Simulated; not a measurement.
All-electron atom: the astatine ion At4+ in [Hg] 6p1. Calculated with a radial shooting solver on a logarithmic mesh with Libxc functionals: scalar-relativistic Kohn-Sham, HCTH/407, spin-polarised, spherical densities, finite nucleus; open shells are filled with parallel spins first (spin-orbit coupling, left out, can overturn this in heavy ions); Fermi nuclear charge, rms radius 5.5391 fm.

Normalised radial functions P(r) = r R(r), r in bohr:

```
   r/bohr * 5p down, o 5d up, + 6s up (the largest magnitude, 1.25, reaches the edge; | marks zero, & curves that meet)
 0.002259                             & +
 0.003038                             & +
 0.004084                             o*+
 0.005491                             o*+
 0.007442                             o &
  0.01001                             o +*
  0.01345                             o+  *
  0.01809                             +o    *
  0.02432                           + |o     *
  0.03295                          +  | o     *
  0.04431                          +  |   o *
  0.05957                           + | *   o
  0.08009                         *   |+      o
   0.1085                   *         |    +  o
   0.1459                    *        |   &
   0.1962                          o +|*
   0.2638                  o   +      |            *
   0.3575                  o      +   |            *
   0.4806                          * o|    +
   0.6462       *                     |         +   o
   0.8688  *                          |  +                   o
    1.177           *     +           |                    o
    1.583          +           *      |            o
    2.128             +             * |     o
    2.862                      +      *o
    3.878                           + &
    5.214                             &
     7.01                             &
```

5p down: eigenvalue -160.23 eV, 3 radial nodes at r = 0.0662, 0.190, 0.458 bohr, <r> = 0.891 bohr, 90 % of the charge inside 1.28 bohr. 5d up: eigenvalue -82.489 eV, 2 radial nodes at r = 0.174, 0.489 bohr, <r> = 1.10 bohr, 90 % of the charge inside 1.63 bohr. 6s up: eigenvalue -58.690 eV, 5 radial nodes at r = 0.0176, 0.0714, 0.184, 0.410, 0.925 bohr, <r> = 1.80 bohr, 90 % of the charge inside 2.55 bohr.

The run behind this took 0.37 s of wall time on one thread (processor not recorded).
